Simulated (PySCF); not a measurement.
C₂H₆N (SMILES C[CH-]N), charge -1, singlet, at a GFN2-xTB geometry; CASSCF(4,6)/6-31G* (PySCF).

A correct input:

PySCF was given this input:
```python
from pyscf import gto, scf, mcscf
import numpy

mol = gto.M(
    atom='''
C     1.173794   -0.298885   -0.030648
C    -0.000619    0.690498   -0.119470
N    -1.281756   -0.073605    0.018756
H     2.131807    0.237138    0.010824
H     1.167587   -1.007128    0.848546
H     1.205745   -0.944680   -0.924685
H     0.048015    1.289231    0.846587
H    -1.253289   -0.753268    0.806942
H    -1.366625   -0.655738   -0.818802
''',
    basis='6-31g*',
    charge=-1,
    spin=0,
    verbose=4,
)

mf = scf.RHF(mol)
mf.kernel()
mc = mcscf.CASSCF(mf, 6, 4)
mc.fix_spin_(ss=0.0)
mc.kernel()
occ = numpy.linalg.eigvalsh(mc.fcisolver.make_rdm1(mc.ci, mc.ncas, mc.nelecas))[::-1]
ss = mc.fcisolver.spin_square(mc.ci, mc.ncas, mc.nelecas)[0]
print('natural occupations', occ.round(4), ' <S^2>', round(ss, 4))
```

It converges to -133.58206 Eh.

Edit:
```diff
 mf.kernel()
-mc = mcscf.CASSCF(mf, 6, 4)
+mc = mcscf.CASSCF(mf, 55, 4)
 mc.fix_spin_(ss=0.0)
```

Question: Predict the outcome of the edited job.

Answer: The active space reaches past the basis. The run stops with an error: `AssertionError`.

Edit:
```diff
 mf.kernel()
-mc = mcscf.CASSCF(mf, 6, 4)
+mc = mcscf.CASSCF(mf, 4, 6)
 mc.fix_spin_(ss=0.0)
```

Question: What does the program do after this edit?

Answer: The numbers of orbitals and electrons are swapped; PySCF takes orbitals first. The run ends without an error, but with the wrong result: -133.53693 Eh against -133.58206 Eh for the correct input (28.32 kcal/mol).
